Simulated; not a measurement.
The program was given this input:
Input:
```yaml
crystal:
  periodic: [false, false, false]
  atoms:
    - {symbol: S, position_ang: [-0.89880885, 0.02604772, 0.48959929]}
    - {symbol: S, position_ang: [0.89707958, 0.07839641, -0.48718121]}
    - {symbol: H, position_ang: [-1.52188329, -0.85435140, -0.30564322]}
    - {symbol: H, position_ang: [1.54955162, -0.81675470, 0.26695388]}
basis:
  gaussian:
    orbitals: cc-pVDZ
magnetization: {spin_polarized: false}
correlation: {method: ccsd_t, diis_vectors: 2}
```

**Question.** Give the MP2 correlation energy at the level CCSD(T)/cc-pVDZ.

**Answer.** -0.2678 Eh

**Question.** What is the computed number of basis functions (CCSD(T)/cc-pVDZ)?

**Answer.** 46

**Question.** Estimate the total energy that CCSD(T)/cc-pVDZ returns for this input.

**Answer.** -796.5328 Eh

**Question.** Predict the T1 diagnostic from CCSD(T)/cc-pVDZ.

**Answer.** 0.009
